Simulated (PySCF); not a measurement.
Br, doublet. Base run: TPSS/def2-SVP run with PySCF.

The PySCF input:
```python
from pyscf import gto, scf, dft

mol = gto.Mole()
mol.atom = '''
    Br    0.000000    0.000000    0.000000
'''
mol.basis = 'def2-svp'
mol.charge = 0
mol.spin = 1
mol.verbose = 3
mol.build()

mf = dft.UKS(mol)
mf.xc = 'tpss'
mf.kernel()
```

The base run was repeated with changes; each row names its change, and settings that it needs were set with it.

```tsv
change	ΔE vs base (kcal/mol)	<S^2>	SCF cycles	outcome
base	0.000	0.752	7	converged
reference = restricted open-shell	-	-	50	not converged
charge = 1; multiplicity = 1	-	-	50	not converged
charge = -1; multiplicity = 1	-63.9	0.000	6	converged
charge = 1; multiplicity = 3	272.9	2.002	7	converged
charge = 2; multiplicity = 2	791.3	1.757	8	converged
charge = 0; multiplicity = 4	317.6	3.752	7	converged
charge = 0; multiplicity = 6; reference = restricted open-shell	716.9	8.750	11	converged
charge = 0; multiplicity = 6	716.6	8.750	9	converged
```

Open shells are given as the SCF converged; they aren't shown to be the lowest states, and a large step between rows can be another state.

All states are at the same geometry, so the differences are vertical. Another spin state of an ion may lie lower. Anions depend strongly on diffuse functions, and one that lies above the neutral species isn't bound at this level. A row whose <S^2> is well above S(S+1) is a mixture of spin states.
